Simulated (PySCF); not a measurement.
Zn(Et)(SiH3) (C2H8SiZn), SMILES [CH2](C)[Zn][SiH3]. Atoms are numbered in the order given.

```xyz
12

Zn     0.1610    -0.1113    -0.0074
C     -0.3669    -1.2462    -1.5277
C     -1.7473    -0.9396    -2.1284
H     -0.3260    -2.3004    -1.1945
H      0.4129    -1.1534    -2.3071
H     -1.8109     0.0944    -2.5072
H     -2.5550    -1.0609    -1.3869
H     -1.9876    -1.6067    -2.9759
Si     0.8035     1.2641     1.8356
H      0.2346     0.7848     3.1340
H      0.3510     2.6816     1.6769
H      2.2874     1.3159     2.0214
```

Coordinates come from a TPSSh-D3(BJ)/def2-SVP optimisation. The structure was generated by enumeration; whether it is a known compound was not checked. Other conformers were not sampled.

These are CAM-B3LYP/def2-TZVP (PySCF) values and carry that method's errors.

ESP charges are fitted to the potential on shells at 1.4 to 2.0 van der Waals radii. Atomic charges (e):

| atom | IAO | Löwdin | ESP fit | meta-Löwdin | Mulliken |
|---|---|---|---|---|---|
| Zn1 | 1.07 | 0.32 | 0.42 | 0.96 | 0.25 |
| C2 | -0.81 | -0.52 | -0.15 | -0.69 | -0.33 |
| C3 | -0.40 | -0.35 | -0.03 | -0.31 | -0.39 |
| H4 | 0.12 | 0.13 | 0.00 | 0.10 | 0.10 |
| H5 | 0.12 | 0.13 | 0.00 | 0.10 | 0.10 |
| H6 | 0.13 | 0.12 | 0.00 | 0.10 | 0.11 |
| H7 | 0.13 | 0.12 | 0.00 | 0.10 | 0.11 |
| H8 | 0.13 | 0.11 | 0.02 | 0.10 | 0.12 |
| Si9 | -0.15 | 0.04 | -0.19 | -0.19 | 0.08 |
| H10 | -0.11 | -0.03 | -0.02 | -0.08 | -0.05 |
| H11 | -0.11 | -0.03 | -0.01 | -0.08 | -0.05 |
| H12 | -0.11 | -0.03 | -0.02 | -0.08 | -0.05 |
